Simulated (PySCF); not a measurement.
## How the electrostatic solvation energy scales with the dielectric constant

System: protonated diethyl ether, C₄H₁₁O, charge +1, singlet, geometry from GFN2-xTB. Level: PBE/6-31G (PySCF). Sums are taken with unrounded values, so a last digit can differ.

IEF-PCM at a fixed geometry gives E(solvent) - E(gas) = -60.06 kcal/mol in dimethylsulfoxide (ε = 46.826). Other solvents: 2-propanol (ε = 19.264), toluene (ε = 2.3741), n-hexane (ε = 1.8819).

Estimate the other solvents by scaling with f(ε) = 1 - 1/ε (Born, for a charge).

f = 0.9786 for dimethylsulfoxide; each estimate is -60.06 × f(ε)/0.9786.
| solvent | f(ε) | estimate (kcal/mol) | IEF-PCM run (kcal/mol) |
|---|---|---|---|
| 2-propanol | 0.9481 | -58.18 | -58.05 |
| toluene | 0.5788 | -35.52 | -34.68 |
| n-hexane | 0.4686 | -28.76 | -27.94 |
A sphere with this energy has the Born radius q²f/(2|ΔE|) = 2.71 Å. Cavity and dispersion terms are in neither column.
